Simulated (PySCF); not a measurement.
Identify the unknown among the candidates.

All candidates are C4H5F3O2.

* NMR, other nuclei: isotropic shieldings of nuclei other than C and H, by class: -96 (1 O), 139 (1 O), 261 (3 F) ppm [GIAO PBE0/pcSseg-1]
* 13C NMR: chemical shifts (computed TMS as zero) by class: 175.4 (1 C), 132.1 (1 C), 62.7 (1 C), 22.1 (1 C) ppm [GIAO PBE0/pcSseg-1]
* Dipole: 2.55 D [wB97X-D/def2-SVPD]
* UV, strongest line: among the 8 lowest singlet transitions: S8 at 9.99 eV (124 nm, f = 0.118) [TDDFT wB97X-D/def2-SVPD]
* UV, first state: lowest singlet excitation: 6.06 eV (204 nm, f = 0.001) [TDDFT wB97X-D/def2-SVPD]
* Rotational structure: rotational constants A, B, C: 3.386, 0.945, 0.890 GHz [GFN2-xTB]

Electronic properties: PySCF, gas phase, density fitting. Levels stand in brackets. The structure is a single GFN2-xTB conformer in the gas phase; no vibrational or solvent corrections. NMR values are class means; diastereotopic atoms form classes of their own.

Question: Which candidate is it?
A. `CC(=O)OCC(F)(F)F`
B. `CO[C@]1(C(F)(F)F)CO1`
C. `O=CCCOC(F)(F)F`
D. `F[C@H]1OCCOC1(F)F`
E. `FC(F)(F)[C@H]1COCO1`

Answer: A. It is `CC(=O)OCC(F)(F)F`. Numbering: `[CH3:1][C:2](=[O:3])[O:4][CH2:5][C:6]([F:7])([F:8])[F:9]`. Its formula, C4H5F3O2, gives 1 degree of unsaturation: 0 rings and 1 π bond in the structure found. 4 carbons fall into 4 classes; from least to most shielded: ester carbonyl carbon [C2] (175.4 ppm), CF3 carbon [C6] (132.1 ppm), sp3 carbon bound to oxygen [C5] (62.7 ppm), methyl carbon next to a carbonyl [C1] (22.1 ppm). The other shieldings belong to: -96 ppm, ester carbonyl oxygen [O3]; 139 ppm, ester single-bonded oxygen [O4]; 261 ppm, fluorine of a CF3 group [F7/F8/F9]. The optimised geometry has point group C1 and is an asymmetric top.

The others, at the same levels:
- `FC(F)(F)[C@H]1COCO1` fails: its computed 13C shifts are 134.3 (1 C), 101.8 (1 C), 78.0 (1 C), 69.0 (1 C) ppm, rotational constant A is 3.172 GHz (against 3.386 GHz) and smallest rotational constant is 1.132 GHz (against 0.890 GHz).
- `O=CCCOC(F)(F)F` fails: its computed 13C shifts are 202.9 (1 C), 130.8 (1 C), 66.4 (1 C), 48.4 (1 C) ppm, rotational constant A is 4.068 GHz (against 3.386 GHz) and smallest rotational constant is 0.683 GHz (against 0.890 GHz).
- `F[C@H]1OCCOC1(F)F` fails: its computed 13C shifts are 124.0 (1 C), 106.0 (1 C), 68.7 (1 C), 61.8 (1 C) ppm, rotational constant A is 2.254 GHz (against 3.386 GHz) and smallest rotational constant is 1.377 GHz (against 0.890 GHz).
- `CO[C@]1(C(F)(F)F)CO1` fails: its computed 13C shifts are 132.2 (1 C), 78.3 (1 C), 56.8 (1 C), 52.1 (1 C) ppm, rotational constant A is 2.228 GHz (against 3.386 GHz) and smallest rotational constant is 1.253 GHz (against 0.890 GHz).

Each candidate is one conformer, not necessarily the lowest. The conformers computed, where there is a choice (atom-mapped SMILES and torsion angles):
- `[CH3:1][C:2](=[O:3])[O:4][CH2:5][C:6]([F:7])([F:8])[F:9]`: C1–C2–O4–C5 176°, C2–O4–C5–C6 -106°, O4–C5–C6–F7 -66°
- `[O:1]=[CH:2][CH2:3][CH2:4][O:5][C:6]([F:7])([F:8])[F:9]`: O1–C2–C3–C4 0°, C2–C3–C4–O5 180°, C3–C4–O5–C6 180°, C4–O5–C6–F7 60°
- `[CH3:1][O:2][C@:3]1([C:4]([F:5])([F:6])[F:7])[CH2:8][O:9]1`: C1–O2–C3–C4 -85°, O2–C3–C4–F5 -175°

The conformers of `FC(F)(F)[C@H]1COCO1` and `F[C@H]1OCCOC1(F)F` aren't listed.

Run times: 10 timed runs behind this (inputs of 14 atoms) took 27 s to 2 min of wall time each (median 49 s), on one thread of various Arm Neoverse and Intel Xeon processors (where recorded). Of these: PBE0/pcSseg-1 NMR shielding (5 runs), 27 s to 2 min each; TDDFT PBE0/def2-SVPD (2 runs), 44 to 55 s each; TDDFT wB97X-D/def2-SVPD, 93 s. The times give a sense of scale, and aren't a controlled comparison. Some hosts were shared with other jobs.
